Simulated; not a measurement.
Ligand exchange: C2H8O2Si2 + SiH3(CF3) → C2H10OSi3 + CHF3O

Species: C2H8O2Si2 `C=C[Si](O)(O)[SiH3]`, singlet; SiH3(CF3), singlet; C2H10OSi3 `C=C[Si](O)([SiH3])[SiH3]`, singlet; CHF3O `OC(F)(F)F`, singlet. The partners trade OH for SiH3: Si–OH and C–SiH3 bonds give way to Si–SiH3 and C–OH.

Shapes, held fixed at every level: PBE0-D4/def2-TZVP. Flexible molecules stand in one conformer, not always the lowest. Programs: an electronic-structure code. Electronic energies: no zero-point or thermal term.

```tsv
level	kind	ΔE (kJ/mol)	less CCSD(T)/CBS estimate
B3LYP-D4/def2-TZVPP	global hybrid	+104.5	-2.6
PBE0-D4/def2-TZVPP	global hybrid	+81.6	-25.5
wB97X-V/def2-TZVPP	range-separated hybrid	+99.1	-8.0
B2PLYP/def2-TZVPP	double hybrid	+109.5	+2.4
MP2/def2-TZVPP	perturbation theory	+106.6	-0.5
CCSD(T)/def2-TZVPP	coupled cluster or CI	+99.3	-7.8
CCSD/def2-TZVPP	coupled cluster or CI	+101.0	-6.1
CCSD(T)/CBS estimate	coupled cluster or CI	+107.1	0.0
```

The highest level, CCSD(T)/CBS estimate, gives ΔE = +107.1 kJ/mol; the levels span +81.6 to +109.5. The column of differences is taken from that level and isn't an error. No measured value is set beside it here. The CBS estimate extrapolates MP2 from def2-TZVPP and def2-QZVPP and adds CCSD(T) − MP2 in the triple-zeta set, cores frozen.

Time and hardware: 23 of the runs behind this (inputs of 6 to 16 atoms) took 1.6 s to 2.3 min of wall time each (median 3.1 s), on 2 to 4 threads of AMD EPYC 7R13 or Arm Neoverse V2 (where recorded), plus one NVIDIA H100 GPU for 11 of the runs. Some hosts and some GPUs were shared, so the times are rough. The program was a development build.
